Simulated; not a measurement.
The multiplicity was assumed; other spin states weren't computed.

These are r2SCAN-D4/def2-SVP in values and carry that method's errors. No frequencies were computed at this level.

Input:
```yaml
crystal:
  periodic: [false, false, false]
  atoms:
    - { symbol: Cr, position_ang: [1.220202, 0.000403, -0.000127] }
    - { symbol: Cr, position_ang: [-1.220242, -0.003237, 0.000117] }
    - { symbol: O, position_ang: [-0.000758, 1.227034, 0.002238] }
    - { symbol: O, position_ang: [0.000785, -1.226864, -0.002206] }
    - { symbol: O, position_ang: [2.107919, 0.000697, 1.26586] }
    - { symbol: O, position_ang: [2.107644, 0.005108, -1.266285] }
    - { symbol: O, position_ang: [-2.107677, -0.003885, 1.266312] }
    - { symbol: O, position_ang: [-2.107873, 0.000644, -1.26591] }
basis:
  gaussian: { orbitals: def2-svp }
hamiltonian:
  xc: r2scan
  dispersion: d4
relax:
  max_steps: 150
```

Output:

```
Functional definition: r2SCAN
1652 factors; their error is unknown
mean field evaluation 1: about -69077.9397 eV, gradient 1.4e2 eV
mean field evaluation 2: about -68264.7411 eV, gradient 5.7e2 eV
mean field evaluation 4: about -69091.2027 eV, gradient 8.4e1 eV
mean field evaluation 8: about -69105.3174 eV, gradient 1.2e1 eV
mean field evaluation 16: about -69105.5527 eV, gradient 3.6e-2 eV
mean field -69105.50527395 eV, -2539.5804774238 hartree, gradient 5.6e-6 eV, S^2 0.000000; 0 other end points of the search recorded, 0 dependent functions left out
reference -69105.50532501 eV, -2539.5804793001 hartree; 48, 48 occupied and 98, 98 virtual orbitals, 1652 factors
relax step   1: F+E_penalty+E_count = -69105.58138437 eV  Δ(F+E_penalty+E_count) = +0.000e0 eV  max|allowed force component| = 2.825e0 eV/Å  Δτ_max = 0.0000 Å  (45 SCF iters, accepted)
these checks for a lower state are left out or cut short: starts, cluster_reference, orbital_swaps, neighbouring_geometries, increment
1652 factors; their error is unknown
mean field evaluation 32: about -69105.6564 eV, gradient 6.7e0 eV
mean field -69105.67429488 eV, -2539.5866888284 hartree, gradient 1.7e-5 eV, S^2 0.000000; 0 other end points of the search recorded, 0 dependent functions left out
reference -69105.67434607 eV, -2539.5866907096 hartree; 48, 48 occupied and 98, 98 virtual orbitals, 1652 factors
relax step   2: F+E_penalty+E_count = -69105.74985448 eV  Δ(F+E_penalty+E_count) = -1.685e-1 eV  max|allowed force component| = 8.241e-1 eV/Å  Δτ_max = 0.0495 Å  (38 SCF iters, accepted)
these checks for a lower state are left out or cut short: starts, cluster_reference, orbital_swaps, neighbouring_geometries, increment
1652 factors; their error is unknown
mean field -69105.69275555 eV, -2539.5873672457 hartree, gradient 2.7e-5 eV, S^2 0.000000; 0 other end points of the search recorded, 0 dependent functions left out
reference -69105.69280695 eV, -2539.5873691346 hartree; 48, 48 occupied and 98, 98 virtual orbitals, 1652 factors
relax step   3: F+E_penalty+E_count = -69105.76801263 eV  Δ(F+E_penalty+E_count) = -1.816e-2 eV  max|allowed force component| = 1.458e-1 eV/Å  Δτ_max = 0.0170 Å  (38 SCF iters, accepted)
these checks for a lower state are left out or cut short: starts, cluster_reference, orbital_swaps, neighbouring_geometries, increment
1652 factors; their error is unknown
mean field -69105.69089507 eV, -2539.5872988741 hartree, gradient 7.1e-6 eV, S^2 0.000000; 0 other end points of the search recorded, 0 dependent functions left out
reference -69105.69094635 eV, -2539.5873007588 hartree; 48, 48 occupied and 98, 98 virtual orbitals, 1652 factors
relax step   4: F+E_penalty+E_count = -69105.76614946 eV  Δ(F+E_penalty+E_count) = +1.863e-3 eV  max|allowed force component| = 2.968e-1 eV/Å  Δτ_max = 0.0070 Å  (40 SCF iters, rejected (line search))
these checks for a lower state are left out or cut short: starts, cluster_reference, orbital_swaps, neighbouring_geometries, increment
1652 factors; their error is unknown
mean field -69105.69341330 eV, -2539.5873914174 hartree, gradient 7.1e-6 eV, S^2 0.000000; 0 other end points of the search recorded, 0 dependent functions left out
reference -69105.69346475 eV, -2539.5873933082 hartree; 48, 48 occupied and 98, 98 virtual orbitals, 1652 factors
relax step   5: F+E_penalty+E_count = -69105.76863607 eV  Δ(F+E_penalty+E_count) = -6.234e-4 eV  max|allowed force component| = 2.773e-2 eV/Å  Δτ_max = 0.0034 Å  (41 SCF iters, accepted)
these checks for a lower state are left out or cut short: starts, cluster_reference, orbital_swaps, neighbouring_geometries, increment
1652 factors; their error is unknown
mean field evaluation 64: about -69105.6935 eV, gradient 1.5e-5 eV
mean field -69105.69345026 eV, -2539.5873927756 hartree, gradient 1.5e-5 eV, S^2 0.000000; 0 other end points of the search recorded, 0 dependent functions left out
reference -69105.69350172 eV, -2539.5873946668 hartree; 48, 48 occupied and 98, 98 virtual orbitals, 1652 factors
relax step   6: F+E_penalty+E_count = -69105.76866416 eV  Δ(F+E_penalty+E_count) = -2.809e-5 eV  max|allowed force component| = 5.833e-4 eV/Å  Δτ_max = 0.0010 Å  (31 SCF iters, accepted)
1652 factors; their error is unknown
mean field evaluation 96: about -69105.6935 eV, gradient 1.8e-5 eV
mean field -69105.69345026 eV, -2539.5873927756 hartree, gradient 1.5e-5 eV, S^2 0.000000; 1 other end points of the search recorded, 0 dependent functions left out
reference -69105.69350172 eV, -2539.5873946668 hartree; 48, 48 occupied and 98, 98 virtual orbitals, 1652 factors
Total energy: -69105.76871562 eV, -2539.5901587267 hartree
Atom 0 at     1.287245     0.001374    -0.000124 Å, force     0.000520     0.000027    -0.000008 eV/Å
Atom 1 at    -1.287244    -0.001391     0.000125 Å, force    -0.000583    -0.000124     0.000017 eV/Å
Atom 2 at    -0.001302     1.210010     0.002152 Å, force     0.000042     0.000246     0.000021 eV/Å
Atom 3 at     0.001302    -1.210028    -0.002147 Å, force    -0.000011    -0.000215    -0.000021 eV/Å
Atom 4 at     2.168326     0.000044     1.274804 Å, force    -0.000260     0.000020     0.000018 eV/Å
Atom 5 at     2.168069     0.004594    -1.275227 Å, force    -0.000261    -0.000017    -0.000010 eV/Å
Atom 6 at    -2.168075    -0.004617     1.275223 Å, force     0.000284     0.000033     0.000002 eV/Å
Atom 7 at    -2.168320    -0.000085    -1.274806 Å, force     0.000269     0.000031    -0.000019 eV/Å
Dipole moment:     0.000003     0.000009     0.000000 e Å
```

Cost: around 90 core-seconds (rough).
